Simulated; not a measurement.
Results of a calculation; reference values are marked as such.
Species: O II. Configuration: [He] 2s2 2p1 3d2 (not the ground configuration). Level of theory: scalar-relativistic Kohn-Sham, LDA (Slater exchange, Perdew-Wang correlation), spin-polarised, spherical densities, finite nucleus; open shells are filled with parallel spins first; Fermi nuclear charge, rms radius 2.6991 fm (a radial shooting solver on a logarithmic mesh with Libxc functionals).

Unscreened Slater integrals over Kohn-Sham orbitals (hartree). They are taken over the spin-up orbitals.

integral,value
"F0(3d,3d)",0.25200
"F2(3d,3d)",0.12516
"F4(3d,3d)",0.079830
"F0(3d,2p)",0.33540
"F2(3d,2p)",0.061307
"G1(3d,2p)",0.042535
"G3(3d,2p)",0.024039
"F0(3d,2s)",0.33510
"G2(3d,2s)",0.033638
"F0(3d,1s)",0.33949
"G2(3d,1s)",0.00023992
"F0(2p,2p)",0.98836
"F2(2p,2p)",0.46112
"F0(2p,2s)",0.94574
"G1(2p,2s)",0.56827
"F0(2p,1s)",1.3760
"G1(2p,1s)",0.18627
"F0(2s,2s)",0.91778
"F0(2s,1s)",1.2928
"G0(2s,1s)",0.10860
"F0(1s,1s)",4.7038

Derived for the open shells (J is the average intra-shell exchange parameter used in DFT+U). 2p: J = F2/5 = 0.09222 hartree. 3d: Racah B = F2/49 - 5 F4/441 = 0.001649 hartree, C = 35 F4/441 = 0.006336 hartree, C/B = 3.84, F4/F2 = 0.638, J = (F2 + F4)/14 = 0.01464 hartree.

Time and hardware: the calculation behind this took 0.05 s of wall time on one thread (processor not recorded).
